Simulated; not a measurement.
Exchange energies: the exact (Fock) value of the Kohn-Sham orbitals and density-functional approximations, as 100 (|E| - |E exact|)/|E exact|, negative where the magnitude is too small. Species: Xe3+ [Kr] 4d10 5s2 5p3; Er67+ 1s1; Ca2+ [Ar]; In3+ [Kr] 4d10. All-electron calculation, non-relativistic Kohn-Sham, PBE, spin-polarised, spherical densities, point nucleus. Program: a radial shooting solver on a logarithmic mesh with Libxc functionals. Every spin shell is full or empty, so the densities are truly spherical. Functionals are evaluated on that one density, not self-consistently.

| functional | Xe3+ | Er67+ | Ca2+ | In3+ |
|---|---|---|---|---|
| exact (hartree) | -178.151 | -21.2437 | -34.9360 | -153.158 |
| LDA | -4.73 | -14.23 | -7.44 | -4.94 |
| PBE | -0.43 | -2.09 | -0.57 | -0.47 |
| PBEsol | -2.22 | -6.33 | -3.32 | -2.32 |
| revPBE | -0.30 | -0.63 | -0.21 | -0.32 |
| RPBE | -0.25 | -0.41 | -0.09 | -0.26 |
| WC | -0.85 | -4.04 | -1.49 | -0.91 |
| AM05 | -4.42 | -11.02 | -6.58 | -4.59 |
| TPSS | -0.32 | 0.00 | +0.13 | -0.30 |
| revTPSS | -0.94 | 0.00 | -0.57 | -0.94 |
| SCAN | +0.14 | 0.00 | +0.29 | +0.15 |
| MS2 | -0.61 | 0.00 | -0.01 | -0.61 |
| Tao-Mo | -0.83 | 0.00 | -0.27 | -0.83 |
| TASK | -2.20 | 0.00 | -2.90 | -2.23 |
| MVS | +0.06 | 0.00 | -0.18 | +0.07 |

Run times: 4 timed runs behind this took 0.09 to 0.33 s of wall time each, on one thread (processor not recorded).
